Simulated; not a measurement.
Charge is removed step by step from the 7s level of Db, starting from [Rn] 5f14 6d3 7s2. Calculated with a radial shooting solver on a logarithmic mesh with Libxc functionals: scalar-relativistic Kohn-Sham, SCAN, spin-unpolarised, spherical densities, finite nucleus; meta-GGA in the generalised Kohn-Sham scheme; Fermi nuclear charge, rms radius 5.96 fm (estimated from 0.836 A^(1/3) + 0.57 fm).

| removed (e) | E - E(0) (eV) | eigenvalue (eV) | E minus straight line (eV) |
|---|---|---|---|
| 0 | 0.000 | -6.704 | 0.000 |
| 0.1 | 0.701 | -7.325 | -0.275 |
| 0.2 | 1.464 | -7.938 | -0.489 |
| 0.3 | 2.288 | -8.545 | -0.641 |
| 0.4 | 3.173 | -9.150 | -0.733 |
| 0.5 | 4.117 | -9.754 | -0.764 |
| 0.6 | 5.123 | -10.363 | -0.735 |
| 0.7 | 6.190 | -10.978 | -0.645 |
| 0.8 | 7.317 | -11.600 | -0.494 |
| 0.9 | 8.509 | -12.231 | -0.278 |
| 1 | 9.763 | -12.871 | 0.000 |

Removing the whole electron costs 9.763 eV by Delta-SCF, against 6.704 eV from minus the eigenvalue at the starting occupation. Slater's transition state (half an electron removed) gives 9.754 eV. Integrating minus the eigenvalue over the occupation (Janak's theorem) gives 9.767 eV. In this scalar-relativistic scheme the density is built from large components alone, so the theorem holds only approximately. The mean slope of the eigenvalue, de/dn, is 6.17 eV per electron.

Timing: 11 timed runs behind this took 0.17 to 0.18 s of wall time each (median 0.18 s), on one thread (processor not recorded).
